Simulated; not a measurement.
Ca III, configuration [Ne] 3s1.75 3p6 4f0.25 (fractional occupations, a model configuration). All-electron calculation, Dirac Kohn-Sham, PBE, spin-unpolarised, spherical densities, finite nucleus; open shells fill j = l - 1/2 first; Fermi nuclear charge, rms radius 3.4776 fm. Program: a radial shooting solver on a logarithmic mesh with Libxc functionals.

Normalised radial functions P(r) = r R(r) (large component), r in bohr:

| r | 2p1/2 |
|---|---|
| 0.002506 | 0.0021 |
| 0.003343 | 0.0035 |
| 0.004458 | 0.0058 |
| 0.005946 | 0.0098 |
| 0.007931 | 0.0165 |
| 0.01058 | 0.0279 |
| 0.01422 | 0.0477 |
| 0.01897 | 0.0796 |
| 0.0253 | 0.1313 |
| 0.03374 | 0.2130 |
| 0.045 | 0.3371 |
| 0.06002 | 0.5165 |
| 0.08006 | 0.7583 |
| 0.1068 | 1.0530 |
| 0.1424 | 1.3619 |
| 0.1899 | 1.6091 |
| 0.2554 | 1.6930 |
| 0.3406 | 1.5333 |
| 0.4543 | 1.1539 |
| 0.6059 | 0.6868 |
| 0.8081 | 0.3049 |
| 1.078 | 0.0928 |
| 1.438 | 0.0173 |
| 1.917 | 0.0017 |
| 2.557 | 0.0001 |
| 3.411 | 0.0000 |
| 4.549 | 0.0000 |
| 6.116 | 0.0000 |
| 8.158 | 0.0000 |
| 10.88 | 0.0000 |
| 14.51 | 0.0000 |
| 19.36 | 0.0000 |

2p1/2: eigenvalue -356.66 eV, 0 radial nodes, <r> = 0.326 bohr, 90 % of the charge inside 0.538 bohr.

The run behind this took 0.08 s of wall time on one thread (processor not recorded).
